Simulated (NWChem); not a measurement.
System: GaNH$_{5}$Cl; SMILES of its parts N.[Cl][GaH2]

Here is an NWChem input.

```
start job
memory heap 200 mb stack 900 mb global 1100 mb
geometry units angstroms noautoz
  Ga    -0.608921    -0.392000     0.000000
  H     -1.225699    -0.737514     1.406181
  H     -1.225699    -0.737514    -1.406181
  Cl     0.534424     1.531349     0.000000
  N      1.173069    -1.600713     0.000000
  H      1.726114    -1.361341    -0.822813
  H      1.008022    -2.607140     0.000000
  H      1.726114    -1.361341     0.822813
end
basis spherical
  Ga library def2-tzvp
  H library def2-tzvp
  Cl library def2-tzvp
  N library def2-tzvp
end
dft
  xc hfexch
  iterations 150
  vectors input atomic output neutral.movecs
end
task dft energy
charge 1
dft
  odft
  mult 2
  vectors input atomic output cation.movecs
end
task dft energy
```

The geometry was optimised at B3LYP/6-31G* (spherical d).

Ions are spin-unrestricted doublets at the neutral geometry; other ion states weren't tried.

Question: Predict the main results of this run. (Hartree-Fock/def2-TZVP, vertical spin-unrestricted ions.) Quantities: vertical ionisation energy, ΔSCF (eV); −ε(HOMO) (eV).

Answer: 
- vertical ionisation energy, ΔSCF (eV) = 9.91
- −ε(HOMO) (eV) = 10.70
